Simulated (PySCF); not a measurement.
Consider thiazole, `c1cscn1` (C3H3NS). Numbering: `[cH:1]1[cH:2][s:3][cH:4][n:5]1` These are map numbers, not IUPAC locants.

Energies: ωB97X-D3(BJ)/ma-def2-TZVP (PySCF, density fitting, integration grid level 2) on PBE0-D3(BJ)/ma-def2-SVP structures. Zero-point and thermal terms (298.15 K, 1 bar) come from unscaled PBE0-D3(BJ)/ma-def2-SVP harmonic frequencies, with soft modes damped to free rotors in the entropy.

Question: What are the vertical and the adiabatic ionisation energy for forming the radical cation?

Answer: 9.52 eV vertical and 9.27 eV adiabatic, the latter with zero-point energy.

Question: Where does the unpaired spin of the relaxed radical cation sit?

Answer: C4 (aromatic carbon) 0.41, C1 (aromatic carbon) 0.37, C2 (aromatic carbon) 0.34, N5 (pyridine-type nitrogen) -0.11 (intrinsic atomic orbital populations).

Question: How far is −ε(HOMO) from the vertical value by ΔSCF?

Answer: −ε(HOMO) = 9.63 eV, which is 0.11 eV above the ΔSCF value.

---

Consider chloroform, `ClC(Cl)Cl` (CHCl3). Coordinates in Å; atoms count from 1 in this order:
```
Cl   -1.3401   -0.3292   -1.0582
C     0.0321    0.0943   -0.0303
Cl   -0.4223    0.0901    1.6756
Cl    1.4080   -0.9707   -0.3293
H     0.3384    1.1128   -0.2897
```

Energies: ωB97X-D3(BJ)/ma-def2-TZVP (PySCF, density fitting, integration grid level 2) on PBE0-D3(BJ)/def2-SVP structures. Thermal corrections: PBE0-D3(BJ)/def2-SVP frequencies, unscaled, ideal gas at 298.15 K and 1 bar, quasi-RRHO entropy.

Task: What are the vertical and the adiabatic ionisation energy for forming the radical cation?

Result: 11.63 eV vertical and 11.49 eV adiabatic, the latter with zero-point energy.

Task: How far is −ε(HOMO) from the vertical value by ΔSCF?

Result: −ε(HOMO) = 11.44 eV, which is 0.18 eV below the ΔSCF value.

Caveats: spin-orbit coupling is left out of the energies, which matters for open shells on the heavier atoms.

Differences come from unrounded values, so a last digit can differ from that of the printed terms.

---

Consider `CP(C)C(F)(F)F` (C3H6F3P). Atom numbers as in the mapped SMILES `[CH3:1][P:2]([CH3:3])[C:4]([F:5])([F:6])[F:7]`.

Computed at ωB97X-D3(BJ)/ma-def2-TZVP // PBE0-D3(BJ)/def2-SVP with PySCF (density fitting, grid level 2). Zero-point and thermal terms (298.15 K, 1 bar) come from unscaled PBE0-D3(BJ)/def2-SVP harmonic frequencies, with soft modes damped to free rotors in the entropy.

(1) What are the vertical and the adiabatic ionisation energy for forming the radical cation?

(2) Where does the unpaired spin of the relaxed radical cation sit?

(3) How far is −ε(HOMO) from the vertical value by ΔSCF?

## Answers

(1) 9.63 eV vertical and 8.85 eV adiabatic, the latter with zero-point energy.

(2) P2 (phosphorus) 0.85 (intrinsic atomic orbital populations).

(3) −ε(HOMO) = 9.75 eV, which is 0.12 eV above the ΔSCF value.

Timing: 3 timed runs behind this (inputs of 5 to 13 atoms) took 3.7 to 20 min of wall time each, on one thread of various Arm Neoverse and Intel Xeon processors. The hosts were shared with other jobs.
